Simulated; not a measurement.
Values are calculated unless marked as measured or tabulated.
Problem. Ionisation of Ac, [Rn] 6d1 7s2, to Ac+, [Rn] 7s2, under several functionals. Scalar-relativistic Kohn-Sham, spin-polarised, spherical densities, point nucleus; open shells are filled with parallel spins first (spin-orbit coupling, left out, can overturn this in heavy ions); a radial shooting solver on a logarithmic mesh with Libxc functionals. The NIST Atomic Spectra Database gives 5.380 eV (measured). Rank these functionals by the error of their Delta-SCF ionisation energy: PBE; B86b exchange with PBE correlation; Wu-Cohen GGA; HCTH/407; LDA (Slater exchange, Perdew-Wang correlation); BP86; OLYP; LDA (Slater exchange, VWN5 correlation); revPBE.

Solution. From best to worst: LDA (Slater exchange, VWN5 correlation) 5.366 eV (-0.014); LDA (Slater exchange, Perdew-Wang correlation) 5.364 eV (-0.016); BP86 5.362 eV (-0.018); HCTH/407 5.352 eV (-0.028); Wu-Cohen GGA 5.264 eV (-0.116); B86b exchange with PBE correlation 5.248 eV (-0.132); PBE 5.233 eV (-0.148); revPBE 5.197 eV (-0.183); OLYP 5.019 eV (-0.361). Open shells are spherical and high-spin; term and fine-structure splittings are not resolved. Spin-orbit splitting is averaged out at the scalar-relativistic level.

Time and hardware: 18 timed runs behind this took 0.32 to 0.37 s of wall time each (median 0.33 s), on one thread (processor not recorded).
